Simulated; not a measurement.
Species: Si8Cl8 cube `Cl[Si]12[Si]3(Cl)[Si]4(Cl)[Si]1(Cl)[Si]1(Cl)[Si]2(Cl)[Si]3(Cl)[Si]41Cl` (charge 0, multiplicity 1).

### Question
Give a relaxed geometry from the program with PBE-D3(BJ)/def2-SVP.

### Answer
the end point of this relaxation (outside a Z-matrix the atoms follow the SMILES, hydrogens last).
Cartesian coordinates (Å) in one orientation:
```xyz
16

Cl     0.343     3.007     2.661
Si    -0.119     1.635     1.163
Si     1.700    -0.061     1.071
Cl     3.223     0.520     2.369
Si    -0.064    -1.578     1.242
Cl    -0.205    -3.554     1.886
Si    -1.824     0.000     1.288
Cl    -3.513     0.001     2.488
Si    -1.703    -0.057    -1.075
Cl    -3.224     0.530    -2.372
Si     0.116     1.639    -1.158
Cl    -0.339     3.022    -2.649
Si     1.823     0.006    -1.291
Cl     3.513     0.012    -2.489
Si     0.063    -1.573    -1.243
Cl     0.210    -3.548    -1.889
```
